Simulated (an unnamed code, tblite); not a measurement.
Cost and result up the ladder for NbSe(SMe)3 (C₃H₉NbS₃Se) (17 atoms). The state is a singlet with charge 0. Geometry: PBE-D4/def2-SVP.

Cartesian coordinates in Å:
```
Nb 0.0872 -0.1526 0.3328
Se -0.4408 0.7272 -1.7260
S 1.7169 -1.8326 0.0988
C 2.8284 -1.3340 -1.2832
H 2.2635 -1.3283 -2.2342
H 3.6450 -2.0802 -1.3292
H 3.2552 -0.3316 -1.0955
S -1.8333 -1.0767 1.3275
C -2.8856 -1.7636 -0.0197
H -3.2405 -0.9433 -0.6716
H -3.7455 -2.2662 0.4636
H -2.3174 -2.4985 -0.6191
S 0.9361 1.5371 1.7315
C 0.0575 3.1006 1.3110
H 0.3006 3.3992 0.2741
H 0.4081 3.8725 2.0228
H -1.0354 2.9710 1.4163
```

The unnamed code on 4 threads of Intel Xeon on a shared host; xTB runs through tblite on one thread. Times are rough, summed over both states, and most runs start from the orbitals of an earlier one. PBE0-D4/def2-SVP serves as the yardstick here, not as an exact answer. The other state is a doublet.

In the def2 sets Nb takes a core potential; there is no spin–orbit coupling. The xTB rows come from tblite. HOMO above LUMO, or a gap near zero within one spin, warns that the state may not be the lowest or that an electron is smeared out.

Raw xTB energies of ions are shifted by several eV.

| level | functions | vertical IE (eV) | difference from PBE0-D4/def2-SVP (eV) | remarks |
| --- | --- | --- | --- | --- |
| GFN2-xTB | 66 | 12.77 | 4.17 | – |
| PBE-D4/def2-SVP | 204 | 8.18 | -0.42 | gap within one spin near zero (+1 doublet) |
| GFN1-xTB | 75 | 12.90 | 4.30 | – |
| PBE0-D4/def2-SVP | 204 | 8.60 | 0.00 | – |

Question: Estimate how long each takes.

Answer: PBE-D4/def2-SVP 23 s; PBE0-D4/def2-SVP 43 s. On shared hardware such times vary by a factor of up to 3.

Wall times with 17 atoms in the input: PBE-D4/def2-SVP single point in the unnamed code (2 runs), 6.5 to 16 s each on 4 threads; PBE0-D4/def2-SVP single point in the unnamed code (2 runs), 12 to 31 s each on 4 threads. They ran on Intel Xeon at 2.5 GHz. The machines were shared, and the unnamed code was a development build.
